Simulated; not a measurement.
Reactions of `CC(C)(C)[SiH3]`.

Calculated with an electronic-structure code (gas phase, PBE0-D4/def2-TZVP geometries, no zero-point term in ΔE). CBS: MP2 limit from def2 TZ/QZ plus the TZ coupled-cluster correction, frozen cores. This one scheme is used for every species. Functionals use def2-TZVPP. Elements past krypton have def2 core potentials. For Ga, Ge, Sn outer-core shells are correlated without core-valence functions, which leaves a few kJ/mol of doubt a bond. Scalar relativity is left out up to krypton. One conformer a species, not always the lowest.

```json
{"reaction": "`CC(C)(C)[SiH3]` + `C[O][Sn]([OH])([F])[F]` → `C[O][Sn]([F])([F])[O]C` + `CC(C)[SiH3]`", "B2PLYP (kJ/mol)": "57", "CCSD(T)/CBS(def2) (kJ/mol)": "66"}
{"reaction": "`CC(C)(C)[SiH3]` → SiH₄ + `C=C(C)C`", "B2PLYP (kJ/mol)": "94", "CCSD(T)/CBS(def2) (kJ/mol)": "113"}
{"reaction": "`CC(C)(C)[SiH3]` + `S[CH2][GeH2][Cl]` → `[SiH3][GeH2][CH2]S` + `CC(C)(C)Cl`", "B2PLYP (kJ/mol)": "85", "CCSD(T)/CBS(def2) (kJ/mol)": "82"}
{"reaction": "`CC(C)(C)[SiH3]` + `NB(F)S` → `CNB(F)S` + `CC(C)[SiH3]`", "B2PLYP (kJ/mol)": "31", "CCSD(T)/CBS(def2) (kJ/mol)": "38"}
{"reaction": "`CC(C)(C)[SiH3]` + H₂S → `CC(C)([SiH3])S` + CH₄", "B2PLYP (kJ/mol)": "-2", "CCSD(T)/CBS(def2) (kJ/mol)": "-2"}
{"reaction": "`CC(C)(C)[SiH3]` + `CCN` → `N[SiH3]` + `CCC(C)(C)C`", "B2PLYP (kJ/mol)": "-95", "CCSD(T)/CBS(def2) (kJ/mol)": "-98"}
{"reaction": "`CC(C)(C)[SiH3]` + `B[S][GaH][SiH3]` → `[SiH3][S][GaH][SiH3]` + `BC(C)(C)C`", "B2PLYP (kJ/mol)": "18", "CCSD(T)/CBS(def2) (kJ/mol)": "17"}
{"reaction": "`CC(C)(C)[SiH3]` + `CN[SiH3]` → `CN(C)[SiH3]` + `CC(C)[SiH3]`", "B2PLYP (kJ/mol)": "26", "CCSD(T)/CBS(def2) (kJ/mol)": "32"}
{"reaction": "`CC(C)(C)[SiH3]` → `C[Si](C)(C)C`", "B2PLYP (kJ/mol)": "-143", "CCSD(T)/CBS(def2) (kJ/mol)": "-138"}
{"reaction": "`CC(C)(C)[SiH3]` + `O=CO[SiH2]F` → `CC(=O)O[SiH2]F` + `CC(C)[SiH3]`", "B2PLYP (kJ/mol)": "-34", "CCSD(T)/CBS(def2) (kJ/mol)": "-29"}
```

Largest T1 diagnostic: 0.015, for `O=CO[SiH2]F`.

Wall-clock times of runs on species here (3 to 20 atoms): PBE0-D4/def2-TZVPP single point (25 runs), 0.25 to 7 s each on 2 to 4 threads, plus one NVIDIA H100 GPU for 4 of the runs; PBE0-D4/def2-TZVP vibrational analysis (19 runs), 1.7 s to 4.9 min each on 2 to 4 threads, plus one NVIDIA H100 GPU for 3 of the runs. They ran on various AMD EPYC, Arm Neoverse and Intel Xeon processors (where recorded). Some hosts and some GPUs were shared, and the program was a development build.
